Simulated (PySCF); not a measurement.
The aim was a calculation of dichloromethane (CH$_{2}$Cl$_{2}$), singlet, geometry from GFN2-xTB with DF-MP2/cc-pVDZ (PySCF).

The PySCF input:
```python
from pyscf import gto, scf, mp

mol = gto.M(
    atom='''
C    -0.01277935    0.00575548    0.78091376
Cl    0.02591339    1.46008427   -0.22991785
Cl   -0.01872900   -1.46331993   -0.20910236
H    -0.92568470    0.02391950    1.37405321
H     0.88022607   -0.00344613    1.40380793
''',
    basis='cc-pvdz',
    verbose=4,
)

mf = scf.RHF(mol)
mf = mf.density_fit(auxbasis='def2-universal-jkfit')
mf.kernel()

pt = mp.MP2(mf, frozen=11)
pt.kernel()
print('E(MP2) = %.10f' % pt.e_corr)
```

What the program printed (banner, timings and long lists left out):

```
PySCF version 2.14.0

[INPUT] verbose = 4
[INPUT] num. atoms = 5
[INPUT] num. electrons = 42
[INPUT] charge = 0
[INPUT] spin (= nelec alpha-beta = 2S) = 0
[INPUT] symmetry False subgroup None
[INPUT] Mole.unit = angstrom
[INPUT] Symbol           X                Y                Z      unit          X                Y                Z       unit  Magmom
[INPUT]  1 C     -0.012779350000   0.005755480000   0.780913760000 AA   -0.024149471550   0.010876280915   1.475713133304 Bohr   0.0
[INPUT]  2 Cl     0.025913390000   1.460084270000  -0.229917850000 AA    0.048969210059   2.759159389086  -0.434481767649 Bohr   0.0
[INPUT]  3 Cl    -0.018729000000  -1.463319930000  -0.209102360000 AA   -0.035392680587  -2.765273900318  -0.395146192400 Bohr   0.0
[INPUT]  4 H     -0.925684700000   0.023919500000   1.374053210000 AA   -1.749290560700   0.045201304037   2.596584247479 Bohr   0.0
[INPUT]  5 H      0.880226070000  -0.003446130000   1.403807930000 AA    1.663386200002  -0.006512241890   2.652812519193 Bohr   0.0

nuclear repulsion = 134.654623364186
number of shells = 21
number of NR pGTOs = 122
number of NR cGTOs = 60
basis = cc-pvdz
ecp = {}

******** <class 'pyscf.df.df_jk.DFRHF'> ********
method = DFRHF
initial guess = minao
damping factor = 0
level_shift factor = 0
DIIS = <class 'pyscf.scf.diis.CDIIS'>
diis_start_cycle = 1
diis_space = 8
diis_damp = 0
SCF conv_tol = 1e-09
SCF conv_tol_grad = None
SCF max_cycles = 50
direct_scf = False
Set gradient conv threshold to 3.16228e-05
Initial guess from minao.
******** <class 'pyscf.df.df.DF'> ********
auxbasis = def2-universal-jkfit
init E= -958.302026108514
  HOMO = -0.344123126531507  LUMO = 0.0597413203485799  gap/eV = 10.98971
cycle= 1 E= -957.943280584375  delta_E= 0.359  |g|= 0.528  |ddm|= 1.86
  HOMO = -0.440325694023157  LUMO = 0.0857919542943715  gap/eV = 14.31639
cycle= 2 E= -957.998132891121  delta_E= -0.0549  |g|= 0.364  |ddm|= 0.708
  HOMO = -0.440851471255945  LUMO = 0.141301424736674  gap/eV = 15.84119
cycle= 3 E= -958.030485547761  delta_E= -0.0324  |g|= 0.0341  |ddm|= 0.258
  HOMO = -0.44371047712783  LUMO = 0.148302234481438  gap/eV = 16.10949
cycle= 4 E= -958.031245311107  delta_E= -0.00076  |g|= 0.00722  |ddm|= 0.0743
  HOMO = -0.442898702335414  LUMO = 0.148719113234133  gap/eV = 16.09874
cycle= 5 E= -958.031287442528  delta_E= -4.21e-05  |g|= 0.00235  |ddm|= 0.0194
  HOMO = -0.443578258140958  LUMO = 0.14866124905873  gap/eV = 16.11566
cycle= 6 E= -958.031291300408  delta_E= -3.86e-06  |g|= 0.000653  |ddm|= 0.00616
  HOMO = -0.443593492778949  LUMO = 0.148784259474053  gap/eV = 16.11942
cycle= 7 E= -958.031291599322  delta_E= -2.99e-07  |g|= 0.0001  |ddm|= 0.00173
  HOMO = -0.443604533882948  LUMO = 0.148783382039227  gap/eV = 16.11970
cycle= 8 E= -958.031291607304  delta_E= -7.98e-09  |g|= 1.95e-05  |ddm|= 0.00027
  HOMO = -0.443606666982038  LUMO = 0.148782867946584  gap/eV = 16.11974
cycle= 9 E= -958.031291607624  delta_E= -3.2e-10  |g|= 5e-06  |ddm|= 5.28e-05
  HOMO = -0.443606737645075  LUMO = 0.148783218299196  gap/eV = 16.11975
Extra cycle  E= -958.031291607647  delta_E= -2.3e-11  |g|= 2.36e-06  |ddm|= 1.01e-05
converged SCF energy = -958.031291607647

******** <class 'pyscf.mp.dfmp2.DFRMP2'> ********
nocc = 10, nmo = 49
frozen orbitals 11
E(DFRMP2) = -958.446346340618  E_corr = -0.415054732970788
E(SCS-DFRMP2) = -958.436364014193  E_corr = -0.405072406546013
E_corr(same-spin) = -0.107299930406461
E_corr(oppo-spin) = -0.307754802564327
E(MP2) = -0.4150547330
```

Diagnose this run.

pt.e_corr was printed as the total energy. The run ends without an error and prints the correlation energy, -0.41505 Eh, under the name of the total, which is -958.44635 Eh. Mend: pt.e_tot.
```diff
 pt.kernel()
-print('E(MP2) = %.10f' % pt.e_corr)
+print('E(MP2) = %.10f' % pt.e_tot)
```
